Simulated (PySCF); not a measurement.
Isomers of C7H13AlO2, from PySCF 2.14.0, PBE0-D3(BJ)/def2-SVP geometry optimisation, gas phase. One conformer each, no zero-point energy, no frequencies.

Question: Which is lower in electronic energy at this level?
A. `CC(C)(C)C1=C[O][AlH2-][O+]=C1`: A = 2353, B = 698.4, C = 616.9 MHz, dipole 5.03 D
B. AlMe2(acac) (`CC1=CC(C)=[O]->[Al]([CH3])([CH3])[O]1`): A = 1261, B = 961.1, C = 697.0 MHz, dipole 4.32 D

Answer: B. That is AlMe2(acac) (`CC1=CC(C)=[O]->[Al]([CH3])([CH3])[O]1`), 33.3 kcal/mol below the other.

| SMILES | mapped SMILES | E (Eh) | relative (kcal/mol) | relative (kJ/mol) | dipole (D) |
| --- | --- | --- | --- | --- | --- |
| CC1=CC(C)=[O]->[Al]([CH3])([CH3])[O]1 | – | -666.59849 | 0.0 | 0.0 | 4.32 |
| CC(C)(C)C1=C[O][AlH2-][O+]=C1 | [CH3:1][C:2]([CH3:3])([CH3:4])[C:5]1=[CH:6][O:7][AlH2-:8][O+:9]=[CH:10]1 | -666.54538 | 33.3 | 139.4 | 5.03 |

Timing: of two timed runs behind this (PBE0-D3(BJ)/def2-SVP geometry optimisation; inputs of 23 atoms), the shorter needed 1.8 min of wall time and the longer 3.2 min, on 1 to 2 threads of Arm Neoverse V1 or Intel Xeon 6975P-C. The hosts were shared with other jobs.
